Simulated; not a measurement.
Ta4+, configuration [Kr] 4d10 4f14 5s2 5p5 5d2 (not the ground configuration).

All-electron calculation, Dirac Kohn-Sham, BLYP, spin-unpolarised, spherical densities, point nucleus; open shells fill j = l - 1/2 first. Program: a radial shooting solver on a logarithmic mesh with Libxc functionals.

Energy parts (hartree):
total: -15622.5081
kinetic: 17542.8440
electron-nucleus: -38855.1694
Hartree: 6006.7480
exchange-correlation: -316.9307

Orbitals (lengths in bohr, moments of r in powers of bohr; r(max) is where P^2 peaks):
orbital	occ.	eigenvalue (hartree)	<1/r>	<r^2>	<r^4>	r(max)
1s1/2	2	-2474.414	85.48	0.0004785	6.201e-07	0.01167
2s1/2	2	-426.2195	20.76	0.007314	0.00009332	0.06703
2p1/2	2	-407.3904	20.72	0.005232	0.00005637	0.04992
2p3/2	4	-360.6902	17.50	0.006435	0.00008120	0.05665
3s1/2	2	-98.89117	7.615	0.04785	0.003463	0.1889
3p1/2	2	-90.52986	7.529	0.04397	0.003065	0.1770
3p3/2	4	-80.47631	6.699	0.05060	0.004017	0.1908
3d3/2	4	-66.36978	6.592	0.03931	0.002742	0.1496
3d5/2	6	-64.17991	6.394	0.04114	0.002978	0.1535
4s1/2	2	-21.46449	3.196	0.2378	0.08223	0.4293
4p1/2	2	-18.01936	3.085	0.2458	0.09036	0.4294
4p3/2	4	-15.70380	2.795	0.2819	0.1188	0.4587
4d3/2	4	-10.04616	2.578	0.3095	0.1553	0.4563
4d5/2	6	-9.62088	2.509	0.3233	0.1694	0.4657
4f5/2	6	-2.58509	2.028	0.4955	0.5811	0.4384
4f7/2	8	-2.51165	1.998	0.5121	0.6238	0.4435
5s1/2	2	-4.28642	1.238	1.326	2.568	0.9849
5p1/2	2	-3.26774	1.116	1.602	3.858	1.057
5p3/2	3	-2.92515	1.019	1.860	5.195	1.138
5d3/2	2	-1.57622	0.7545	3.304	17.57	1.426
5d5/2	0	-1.54039	0.7361	3.450	19.10	1.460

The highest occupied level is 5d3/2 at -42.891 eV. The density falls to 0.001 e/bohr^3 at r = 3.20 bohr.

Timing: the run behind this took 0.25 s on one thread of Arm Neoverse N1. The host was shared, so the time is rough.
